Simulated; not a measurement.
The numbers below are computed, except where a source is named.
The gallium ion Ga+, 30 electrons, occupied as [Ar] 3d10 4s2 (the NIST ground configuration). Level of theory: scalar-relativistic Kohn-Sham, PBE, spin-polarised, spherical densities, point nucleus (a radial shooting solver on a logarithmic mesh with Libxc functionals).

Local quantities along the radius. ELF = 1/(1 + alpha^2) is the electron localisation function; alpha = (tau - tau_W)/tau_unif compares the Pauli kinetic energy density with that of the uniform gas (summed over spins); -r V(r) is the screened charge that the Kohn-Sham potential of spin up presents (atomic units); s = |grad rho|/(2 (3 pi^2)^(1/3) rho^(4/3)) is the reduced gradient. tau is taken from the large components.

r (bohr)    ELF    alpha  -r V(r)       s
0.001623  1.000  0.01788    30.84  0.5443
0.002113  1.000  0.01796    30.78  0.5087
0.002774  1.000  0.01843    30.69  0.4830
0.003612  1.000  0.01937    30.59  0.4670
0.004741  1.000  0.02099    30.45  0.4586
0.006173  0.999  0.02348    30.27  0.4577
0.008103  0.999  0.02753    30.02  0.4643
0.01055   0.999  0.03387    29.72  0.4790
0.01374   0.998  0.04453    29.33  0.5032
0.01803   0.996  0.06449    28.82  0.5407
0.02348   0.990   0.1028    28.20  0.5923
0.03082   0.965   0.1896    27.40  0.6626
0.04014   0.868   0.3904    26.45  0.7372
0.05268   0.573   0.8629    25.27  0.7647
0.0686    0.312    1.484    23.91  0.6269
0.08932   0.339    1.397    22.34  0.3750
0.1172    0.611   0.7985    20.56  0.2937
0.1527    0.789   0.5174    18.59  0.3941
0.2004    0.754   0.5717    16.37  0.5753
0.2609    0.405    1.212    14.06  0.6881
0.3425    0.228    1.839    11.60  0.3846
0.446     0.538   0.9261    9.327  0.2133
0.5807    0.759   0.5635    7.110  0.3546
0.7622    0.735   0.6000    5.164  0.5724
0.9925    0.525   0.9515    3.773  0.8209
1.303     0.255    1.711    2.814   1.008
1.696     0.220    1.883    2.246   1.009
2.227     0.437    1.135    1.903   1.178
2.899     0.702   0.6519    1.640   1.825
3.775     0.816   0.4746    1.475   3.389
4.955     0.807   0.4887    1.344   7.994
6.453     0.613   0.7940    1.166   24.12

On this mesh the ELF has minima near r = 0.079, 0.34, 1.5 bohr, which separate the shells, and maxima near 0.17 (0.80), 0.67 (0.77), 4.3 (0.83).

The calculation behind this took 0.23 s of wall time on one thread (processor not recorded).
